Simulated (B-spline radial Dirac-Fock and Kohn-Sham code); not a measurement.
## Electron momentum distribution of Fm⁹⁶⁺: Compton profiles

System: the Fm⁹⁶⁺ ion in the configuration [He] 2s2.

These are calculated numbers from an atomic code on a B-spline grid; the model is the impulse approximation on Dirac-Fock densities. pz is in atomic units of momentum; subshell profiles are per electron, for a selection of subshells; open shells are spread over both j values by their weights.

| pz | J total | J 1s1/2 | J 2s1/2 |
| --- | --- | --- | --- |
| 7 | 0.05312 | 0.00636 | 0.0202 |
| 10 | 0.04888 | 0.00629 | 0.0181 |
| 15 | 0.04032 | 0.00613 | 0.0140 |
| 20 | 0.03162 | 0.00592 | 0.00990 |
| 30 | 0.01858 | 0.00536 | 0.00393 |
| 40 | 0.01215 | 0.00470 | 0.00137 |
| 60 | 0.007895 | 0.00338 | 0.000567 |
| 100 | 0.003912 | 0.00154 | 0.000411 |

Question: What is the peak value J(0), and which subshell contributes most to it?

Answer: J(0) = 0.05768. The 2s1/2 subshell gives the largest part, 78 %.

Mean momentum ⟨p⟩ by subshell (a.u.): 1s1/2 133, 2s1/2 49.0.
